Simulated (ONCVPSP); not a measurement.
LDA (Perdew-Zunger) ONCV dataset for thorium, scalar-relativistic all-electron reference.

- Element: thorium
- Generator: ONCVPSP 4.0.1
- Type: optimised norm-conserving Vanderbilt (ONCV)
- Functional: LDA (Perdew-Zunger)
- Relativity: scalar-relativistic
- Frozen core: [Rn]
- Valence charge: 4
- Reference configuration: 6d2 7s2
- Partial waves: 7s: rc 2.70 bohr, ncon 4, nbas 9, qcut 2.5 1/bohr, 1 projector; p scattering state at 0.2 Ha: rc 3.85 bohr, ncon 4, nbas 7, qcut 2.3 1/bohr, 2 projectors, debl 3 Ha; 6d: rc 4.00 bohr, ncon 4, nbas 8, qcut 3.6 1/bohr, 2 projectors, debl 4 Ha; f scattering state at 0.37 Ha: rc 4.00 bohr, ncon 3, nbas 6, qcut 2.8 1/bohr, 2 projectors, debl 1.2 Ha
- Local potential: polynomial inside 2.20 bohr (lpopt 5, dvloc0 0 Ha)
- Core correction: none

(1) Does this generation succeed?

Results:

(1) No. ONCVPSP 4.0.1 stopped with "optimize: ERROR ps0norm > uunorm, code will stop": the continuity conditions at rc already need more norm inside rc than the all-electron wave has, so norm conservation cannot be met. It happened in the s channel.

Cost: the ONCVPSP run behind this lasted 0.45 s of wall time on one thread (processor not recorded).
